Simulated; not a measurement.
A set of 12 reactions (ligand exchange), with CCSD(T)/CBS values in kJ/mol:

```json
{"reaction": "`CS[Si](Cl)(Cl)Cl` + `O[SiH3]` → `[SiH3]O[Si](Cl)(Cl)Cl` + CH₃SH", "ΔE": "-62.2"}
{"reaction": "`C[O][Zr]1234([NH2])([N](C)C)[C@H]5[C@@H]1[C@@H]2[C@@H]3[C@H]54` + NH₃ → `C[N](C)[Zr]1234([NH2])([NH2])[C@H]5[C@@H]1[C@@H]2[C@@H]3[C@H]54` + CH₃OH", "ΔE": "76.7"}
{"reaction": "`C=C[SiH](F)Cl` + `S[SiH2]Cl` → `F[SiH](Cl)S[SiH2]Cl` + `C=C`", "ΔE": "-53.4"}
{"reaction": "`C=C[SiH](F)Cl` + HCl → `C=C[SiH](Cl)Cl` + H–F", "ΔE": "41.1"}
{"reaction": "`C=C[SiH](F)Cl` + CH₃OH → `C=C[SiH](F)OC` + HCl", "ΔE": "-6.6"}
{"reaction": "`C=C[SiH](F)Cl` + `C[SiH](S)Cl` → `C[Si@@H](Cl)S[Si@@H](F)Cl` + `C=C`", "ΔE": "-59.5"}
{"reaction": "`CS[Si](Cl)(Cl)Cl` + CH₃SH → `CS[Si](Cl)(Cl)SC` + HCl", "ΔE": "25.1"}
{"reaction": "`CS[Si](Cl)(Cl)Cl` + `C=CS` → `C=CS[Si](Cl)(Cl)Cl` + CH₃SH", "ΔE": "10.3"}
{"reaction": "`[NH2][GeH]([Cl])[Cl]` + H₂S → `[SH][GeH]([Cl])[Cl]` + NH₃", "ΔE": "-33.5"}
{"reaction": "`[NH2][GeH]([Cl])[Cl]` + `N=C=O` → `O=C=[N][GeH]([Cl])[Cl]` + NH₃", "ΔE": "-33.2"}
{"reaction": "`CS[Si](Cl)(Cl)Cl` + `CC(C)N` → `CC(C)N[Si](Cl)(Cl)Cl` + CH₃SH", "ΔE": "-11.3"}
{"reaction": "`C=C[SiH](F)Cl` + NH₃ → `N[SiH](F)Cl` + `C=C`", "ΔE": "-61.0"}
```

Gas-phase electronic energies from the program, PBE0-D4/def2-TZVP geometries. CCSD(T)/CBS is the MP2 limit (def2-TZVPP, def2-QZVPP) plus CCSD(T) − MP2 in def2-TZVPP, frozen cores. This one scheme is used for every species. Functionals use def2-TZVPP. B3LYP here is the variant with VWN-RPA as its local correlation; programs differ in this. def2 core potentials past Kr. For Ge, Zr outer-core shells are correlated without core-valence functions, which leaves a few kJ/mol of doubt a bond. Scalar relativity is left out up to krypton. Each species was taken in one conformer, which may not be the lowest.

Question: Give the mean, mean absolute and largest difference (level minus CCSD(T)/CBS, kJ/mol) for: r2SCAN-D4, PBE0-D4, B3LYP-D4, ωB97X-V, ωB97M-V, B2PLYP, PBE, r2SCAN, HF/def2-TZVPP, MP2/def2-TZVPP, SCS-MP2/def2-TZVPP, CCSD/def2-TZVPP, HF/def2-QZVPP, MP2/def2-QZVPP. (An estimate is asked.)

Answer: The calculation gave: 
```
             level  mean  mean absolute  largest
         r2SCAN-D4   1.3            2.5      3.9
           PBE0-D4   0.8            3.7     10.0
          B3LYP-D4  -0.4            1.8      4.4
           ωB97X-V   1.2            2.2      4.7
           ωB97M-V   0.8            1.5      4.2
            B2PLYP   1.9            3.5      7.9
               PBE   4.6            6.2     15.2
            r2SCAN   2.1            2.8      5.0
     HF/def2-TZVPP   1.1           11.8    -30.8
    MP2/def2-TZVPP  -0.5            1.6     -4.7
SCS-MP2/def2-TZVPP   0.2            3.2     -5.2
   CCSD/def2-TZVPP   0.4            4.8    -10.5
     HF/def2-QZVPP   1.0           12.5    -33.7
    MP2/def2-QZVPP  -0.6            2.3      4.6
```

The largest T1 diagnostic in the set is 0.018, for `N=C=O` (customary mark 0.02).

CCSD(T)/CBS is a level of theory with its own doubt, and the functionals carry their triple-zeta basis error, so these figures describe this set and don't rank the functionals.

Wall-clock times of runs on species here (2 to 28 atoms): PBE0-D4/def2-TZVPP single point (29 runs), 0.15 to 12 s each on 2 to 11 threads, plus one NVIDIA H100 GPU for 9 of the runs; r2SCAN-D4/def2-TZVPP single point (29 runs), 0.45 to 12 s each on 2 to 11 threads, plus one NVIDIA H100 GPU for 9 of the runs; B97M-V/def2-TZVPP single point (24 runs), 0.45 to 13 s each on 2 to 11 threads, plus one NVIDIA H100 GPU for 4 of the runs; MP2/def2-QZVPP single point (19 runs), 3.2 to 29 s each on 2 to 11 threads, plus one NVIDIA H100 GPU for 9 of the runs; CCSD(T)/def2-QZVPP single point (10 runs), 0.75 s to 5.6 min each on 2 to 4 threads, plus one NVIDIA H100 GPU for 2 of the runs; PBE0-D4/def2-TZVP vibrational analysis (22 runs), 1.2 s to 4 min each on 2 to 4 threads, plus one NVIDIA H100 GPU for 3 of the runs. They ran on various AMD EPYC, Arm Neoverse and Intel Xeon processors (where recorded). Some hosts and some GPUs were shared, and the program was a development build.
